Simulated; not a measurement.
The numbers below are computed, except where a source is named.
All-electron atom: Am50+ in [Kr] 4d9. Level of theory: non-relativistic Kohn-Sham, LB94 model potential, spin-polarised, spherical densities, point nucleus; open shells are filled with parallel spins first (spin-orbit coupling, left out, can overturn this in heavy ions); relativity is left out, which matters for an element this heavy (a radial shooting solver on a logarithmic mesh with Libxc functionals).

Normalised radial functions P(r) = r R(r), r in bohr:

```
   r/bohr * 4d down (the largest magnitude, 2.01, reaches the edge; | marks zero)
0.0005297                             *
0.0006734                             *
0.0008561                             *
 0.001088                             *
 0.001384                             *
 0.001759                             *
 0.002236                             *
 0.002842                             *
 0.003613                             *
 0.004593                             *
 0.005839                             *
 0.007423                             *
 0.009437                             *
    0.012                             |*
  0.01525                             |*
  0.01939                             | *
  0.02445                             |  *
  0.03108                             |    *
  0.03951                             |       *
  0.05023                             |           *
  0.06386                             |              *
  0.08118                             |                 *
   0.1032                             |               *
   0.1312                             |        *
   0.1668                         *   |
    0.212           *                 |
   0.2695  *                          |
   0.3426   *                         |
   0.4356            *                |
   0.5537                      *      |
   0.7039                           * |
   0.8948                             *
```

4d down: eigenvalue -2954.1 eV, 1 radial node at r = 0.157 bohr, <r> = 0.307 bohr, 90 % of the charge inside 0.446 bohr.

Timing: the run behind this took 0.14 s of wall time on one thread (processor not recorded).
